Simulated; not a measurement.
A set of 12 reactions (ligand exchange), with CCSD(T)/CBS values in kJ/mol:

| reaction | ΔE |
| --- | --- |
| `CC(C)[CH2][Ge]([Cl])([Cl])[Cl]` + HCl → `[Cl][Ge]([Cl])([Cl])[Cl]` + `CC(C)C` | -45.9 |
| `[CH3][Ti-]1([OH])([Cl])[O]C=CC=[O+]1` + H–F → `[CH3][Ti-]1([OH])([F])[O]C=CC=[O+]1` + HCl | -11.2 |
| `[CH3][Zr]([OH])([Cl])[Cl]` + `CCNC` → `CC[N](C)[Zr]([OH])([Cl])[Cl]` + CH₄ | -131.9 |
| `[CH3][GeH2][S]S` + H–F → `[CH3][GeH2][F]` + `SS` | -5.1 |
| `C[B]([SiH3])[GaH2]` + `N[AsH2]` → `N[AsH][GaH2]` + `CB[SiH3]` | -55.7 |
| `[CH3][Al]1[O][CH]1[SiH3]` + `CC(N)O` → `CC(O)N[SiH3]` + `[CH3][Al]1[CH2][O]1` | -38.2 |
| `[NH2][AlH][AlH][GeH3]` + `C=CS` → `C=C[S][GeH3]` + `[NH2][AlH][AlH2]` | -7.1 |
| `[NH2][AlH][AlH][GeH3]` + CH₃OH → `C[O][GeH3]` + `[NH2][AlH][AlH2]` | 16.8 |
| `C=[C](F)[GaH][AlH2]` + NH₃ → `[NH2][GaH][AlH2]` + `C=CF` | -51.1 |
| `C[SiH](Cl)[SiH2]F` + `O[SiH](Cl)Cl` → `F[SiH2]O[SiH](Cl)Cl` + `C[SiH2]Cl` | -138.2 |
| `C=[C](F)[GaH][AlH2]` + `O[SiH2]O` → `O[SiH2][O][AlH2]` + `C=[C](F)[GaH2]` | -135.6 |
| `Cl[SiH2][CH2][GeH3]` + `N[SiH](F)F` → `F[SiH](F)N[SiH2]Cl` + `[CH3][GeH3]` | -53.9 |

Isolated molecules relaxed with PBE0-D4/def2-TZVP; ΔE leaves out vibrations. CBS: MP2 limit from def2 TZ/QZ plus the TZ coupled-cluster correction, frozen cores. This one scheme is used for every species. Functionals use def2-TZVPP. B3LYP here is the variant with VWN-RPA as its local correlation; programs differ in this. def2 core potentials past Kr. For As, Ga, Ge, Ti, Zr outer-core shells are correlated without core-valence functions, which leaves a few kJ/mol of doubt a bond. Scalar relativity is left out up to krypton. One conformer a species, not always the lowest. Close contacts that the SMILES don't draw, and that count in the energies: H···Zr 2.73 Å in `CC[N](C)[Zr]([OH])([Cl])[Cl]`.

(1) Give the mean, mean absolute and largest difference (level minus CCSD(T)/CBS, kJ/mol) for: r2SCAN-D4, ωB97X-V, ωB97M-V, PBE, r2SCAN, PBE0, B3LYP, HF/def2-TZVPP, SCS-MP2/def2-TZVPP, CCSD/def2-TZVPP, CCSD(T)/def2-TZVPP, MP2/def2-QZVPP, SCS-MP2/def2-QZVPP, HF/CBS(def2). (Estimate.)

The largest T1 diagnostic in the set is 0.023, for `[CH3][Ti-]1([OH])([Cl])[O]C=CC=[O+]1` (customary mark 0.02).

CCSD(T)/CBS is a level of theory with its own doubt, and the functionals carry their triple-zeta basis error, so these figures describe this set and don't rank the functionals.

## Answers

(1) The program gave:
| level | mean | mean absolute | largest |
| --- | --- | --- | --- |
| r2SCAN-D4 | -1.8 | 4.5 | -13.4 |
| ωB97X-V | -4.0 | 5.7 | -18.0 |
| ωB97M-V | -3.1 | 4.5 | -13.9 |
| PBE | 4.8 | 11.4 | 30.5 |
| r2SCAN | -2.1 | 5.5 | -14.8 |
| PBE0 | 2.9 | 8.7 | 19.4 |
| B3LYP | -5.2 | 8.4 | -22.2 |
| HF/def2-TZVPP | -14.6 | 18.4 | -33.1 |
| SCS-MP2/def2-TZVPP | -7.2 | 7.2 | -16.0 |
| CCSD/def2-TZVPP | -3.7 | 4.0 | -12.1 |
| CCSD(T)/def2-TZVPP | -2.3 | 2.5 | -7.9 |
| MP2/def2-QZVPP | -3.5 | 5.5 | -11.5 |
| SCS-MP2/def2-QZVPP | -6.5 | 6.5 | -14.1 |
| HF/CBS(def2) | -15.9 | 19.9 | -36.5 |

Wall-clock times of runs on species here (2 to 17 atoms): PBE0-D4/def2-TZVPP single point (43 runs), 0.15 to 14 s each on 2 to 5 threads, plus one NVIDIA H100 GPU for 4 of the runs; wB97X-V/def2-TZVPP single point (43 runs), 0.4 to 15 s each on 2 to 5 threads, plus one NVIDIA H100 GPU for 4 of the runs; wB97M-V/def2-TZVPP single point (43 runs), 0.55 to 18 s each on 2 to 5 threads, plus one NVIDIA H100 GPU for 4 of the runs; CCSD(T)/def2-QZVPP single point (9 runs), 0.75 s to 5.6 min each on 2 to 4 threads, plus one NVIDIA H100 GPU for 2 of the runs; PBE0-D4/def2-TZVP relaxation (43 runs), 0.65 s to 2.4 min each on 2 to 5 threads, plus one NVIDIA H100 GPU for 4 of the runs; PBE0-D4/def2-TZVP vibrational analysis (37 runs), 1.2 s to 5 min each on 2 to 4 threads, plus one NVIDIA H100 GPU for 2 of the runs. They ran on various AMD EPYC, Arm Neoverse and Intel Xeon processors (where recorded). Some hosts and some GPUs were shared, and the program was a development build.
